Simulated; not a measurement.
Lu3+, 68 electrons, occupied as [Kr] 4d10 4f14 5s2 5p5 6s1 (not the ground configuration). Calculated with a radial shooting solver on a logarithmic mesh with Libxc functionals: Dirac Kohn-Sham, LDA (Slater exchange, Perdew-Wang correlation), spin-unpolarised, spherical densities, finite nucleus; open shells are shared between the two j in proportion to 2j + 1; Fermi nuclear charge, rms radius 5.37 fm.

Unscreened Slater integrals over Kohn-Sham orbitals (cm^-1). Large and small components are both included. Empty in this configuration: 5d3/2.

integral          value
F0(6s1/2,6s1/2)   71275
F0(6s1/2,4f7/2)   92706
G3(6s1/2,4f7/2)  4023.4
F0(6s1/2,4f5/2)   92826
G3(6s1/2,4f5/2)  3927.7
F0(6s1/2,5p3/2)   86519
G1(6s1/2,5p3/2)  8767.2
F0(6s1/2,5d3/2)   81191
G2(6s1/2,5d3/2)   22915
F0(4f7/2,4f7/2)  286990
F2(4f7/2,4f7/2)  134800
F4(4f7/2,4f7/2)   84248
F6(4f7/2,4f7/2)   60517
F0(4f7/2,4f5/2)  289470
F2(4f7/2,4f5/2)  136080
F4(4f7/2,4f5/2)   85070
G2(4f7/2,4f5/2)  135650
G4(4f7/2,4f5/2)   84814
G6(4f7/2,4f5/2)   60934
F0(4f7/2,5p3/2)  173510
F2(4f7/2,5p3/2)   57252
G2(4f7/2,5p3/2)   28528
G4(4f7/2,5p3/2)   22216
F0(4f7/2,5d3/2)  132270
F2(4f7/2,5d3/2)   33035
G3(4f7/2,5d3/2)   12747
G5(4f7/2,5d3/2)  9668.8
F0(4f5/2,4f5/2)  292010
F2(4f5/2,4f5/2)  137410
F4(4f5/2,4f5/2)   85931
F0(4f5/2,5p3/2)  174060
F2(4f5/2,5p3/2)   56648
G2(4f5/2,5p3/2)   27628
G4(4f5/2,5p3/2)   21622
F0(4f5/2,5d3/2)  132530
F2(4f5/2,5d3/2)   32506
G1(4f5/2,5d3/2)   15184
G3(4f5/2,5d3/2)   12297
F0(5p3/2,5p3/2)  143430
F2(5p3/2,5p3/2)   77410
F0(5p3/2,5d3/2)  118500
F2(5p3/2,5d3/2)   58558
G1(5p3/2,5d3/2)   70415
G3(5p3/2,5d3/2)   43414
F0(5d3/2,5d3/2)  103880
F2(5d3/2,5d3/2)   54489

The calculation behind this needed 0.23 s on one thread (processor not recorded).
